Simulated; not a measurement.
`BC(=C)O[SiH2]F` + `CN[SiH2]Cl` → `CN([SiH2]F)[SiH2]Cl` + `BC(=C)O`  (ligand exchange at the Si–O bond)

Calculated with an electronic-structure code (gas phase, PBE0-D4/def2-TZVP geometries, no zero-point term in ΔE). CCSD(T)/CBS adds triple-zeta CCSD(T) − MP2 to the extrapolated MP2 energy (def2 sets, frozen cores). Functionals use def2-TZVPP. B3LYP here is the variant with VWN-RPA as its local correlation; programs differ in this. Each species was taken in one conformer, which may not be the lowest.

`BC(=C)O[SiH2]F`:

Cartesian coordinates in Å:
```
B 0.938 1.168 0.360
C -0.057 0.489 -0.593
C -0.393 1.083 -1.749
O -0.626 -0.721 -0.301
Si -0.374 -1.630 1.041
F -1.290 -2.911 0.831
H 1.246 0.649 1.397
H 1.406 2.222 0.061
H -1.093 0.632 -2.445
H 0.045 2.039 -1.998
H 1.031 -2.083 1.133
H -0.834 -0.935 2.262
```

`CN[SiH2]Cl`:

```xyz
10

C     0.326   -1.364   -0.165
N     0.638   -0.006    0.236
Si   -0.372    1.324   -0.067
Cl   -2.146    1.331    1.008
H    -0.252   -1.912    0.588
H     1.239   -1.926   -0.377
H    -0.264   -1.344   -1.084
H     1.259    0.049    1.028
H     0.357    2.552    0.319
H    -0.785    1.296   -1.487
```

`CN([SiH2]F)[SiH2]Cl`:

Cartesian coordinates in Å:
```
C 0.799 1.238 0.371
N 0.011 0.045 0.038
Si -0.764 -0.812 1.299
F -2.102 -0.079 1.784
Si -0.111 -0.376 -1.622
Cl 1.711 -0.999 -2.355
H 0.981 1.288 1.447
H 0.284 2.156 0.074
H 1.774 1.212 -0.123
H -1.150 -2.148 0.799
H 0.123 -0.845 2.484
H -0.479 0.805 -2.436
H -1.077 -1.485 -1.760
```

`BC(=C)O`:

Z-matrix (Å, degrees):
```
B
C 1 1.534
H 1 1.193 2 119.6
H 1 1.201 2 120.3 3 -180.0
C 2 1.344 1 120.0 3 0.0
O 2 1.365 1 121.4 3 -180.0
H 5 1.085 2 122.1 1 180.0
H 5 1.080 2 119.3 1 -0.0
H 6 0.960 2 108.4 1 0.0
```

CCSD(T)/CBS gives +24.4 kJ/mol.

Question: Another level gave +19.0 kJ/mol. Which?
A. HF/def2-TZVPP
B. r2SCAN-D4/def2-TZVPP
C. PBE-D4/def2-TZVPP
D. B3LYP/def2-TZVPP

Answer: C. PBE-D4 19.0, r2SCAN-D4 25.5, B3LYP 31.9, HF/def2-TZVPP 41.5 kJ/mol.

Largest T1 diagnostic among the species: 0.013.

The D4 term adds −4.9 kJ/mol with B3LYP and −2.7 kJ/mol with PBE0; it sums over pairs of atoms, weighted by their polarisabilities, and B3LYP, whose exchange is more repulsive, gets the larger term. In def2-TZVPP, CCSD(T) changes the Hartree–Fock value by −17.3 kJ/mol (the triples alone add −2.9 kJ/mol) and MP2 changes it by −18.0 kJ/mol.

CCSD(T)/CBS has its own doubt, a few kJ/mol and more with outer-core shells, so smaller differences from it don't rank the levels.

Wall times of runs on species here (9 to 13 atoms): PBE-D4/def2-TZVPP single point (4 runs), 2.5 to 13 s each on 2 to 4 threads, plus one NVIDIA H100 GPU for one of the runs; r2SCAN-D4/def2-TZVPP single point (4 runs), 4.3 to 18 s each on 2 to 4 threads, plus one NVIDIA H100 GPU for one of the runs; PBE0-D4/def2-TZVP relaxation (4 runs), 29 s to 2.9 min each on 2 to 4 threads, plus one NVIDIA H100 GPU for one of the runs; PBE0-D4/def2-TZVP vibrational analysis (2 runs), 2.5 to 6.5 min each on 2 threads. They ran on various AMD EPYC, Arm Neoverse and Intel Xeon processors (where recorded). Some hosts and some GPUs were shared, so the times are rough. The program was a development build.
